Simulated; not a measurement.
Born–Oppenheimer molecular dynamics of CH₉NOSi (13 atoms, charge 0, multiplicity 1). It starts at the highest image of a converged band. Of that band: Neighbouring images differ by up to 2.6 eV, so the band resolves the path poorly. A vibrational analysis at the climbing image gives one clearly imaginary mode, 1059i cm⁻¹: a first-order saddle point.

These are results of RKS BLYP/def2-SVP, not measurements.

```json
{
  "ensemble": "NVE (velocity Verlet)",
  "time step": "0.5 fs",
  "steps asked": "200",
  "starting velocities drawn for": "300 K",
  "seed": "2522"
}
```

First frame:

```xyz
13
Properties=species:S:1:pos:R:3
Si 0.266 0.858 0.016
N -1.072 -0.276 0.854
H 1.603 0.719 0.658
H -0.104 1.105 -1.418
O -0.131 2.369 0.736
H -0.461 -1.015 0.174
C 0.768 -1.322 -0.788
H -2.066 -0.088 0.651
H -0.958 -0.407 1.870
H -0.837 2.874 0.292
H 1.320 -2.030 -0.127
H 1.538 -0.856 -1.442
H 0.134 -1.930 -1.477
```

(1) How far do the bonds stretch over the last three quarters of this one trajectory? (Pairs bonded in most of those frames.)

Results:

(1) 
```tsv
bond	mean (Å)	spread (Å)	shortest	longest
Si1–N2	1.762	0.065	1.68	1.93
Si1–H3	1.498	0.031	1.45	1.55
Si1–H4	1.506	0.023	1.47	1.54
Si1–O5	1.691	0.024	1.65	1.73
N2–H8	1.029	0.013	1.00	1.05
N2–H9	1.029	0.027	0.99	1.08
O5–H10	0.977	0.030	0.93	1.02
H6–C7	1.138	0.113	0.96	1.30
C7–H11	1.111	0.036	1.04	1.19
C7–H12	1.109	0.033	1.05	1.17
C7–H13	1.113	0.028	1.05	1.18
```

Mean temperature of the second half: 1662 K. The conserved energy stayed within 0.56 meV per atom of its start (net change 0.042 meV per atom), so the integration is sound. The kinetic energy rose, since the run started high on the potential surface and went downhill. It ends in pieces (CH4 + H5NOSi), so much of that is their flight and rotation, not heat. A run of 0.1 ps of so small a system gives no equilibrium averages. The orbitals stay closed-shell, which can raise the energy where a bond breaks towards radicals; this wasn't checked here.

Run time: 3.9 min on 2 threads of Intel(R) Xeon(R) Platinum 8488C (Sapphire Rapids) (shared host), peak memory 0.15 GiB.
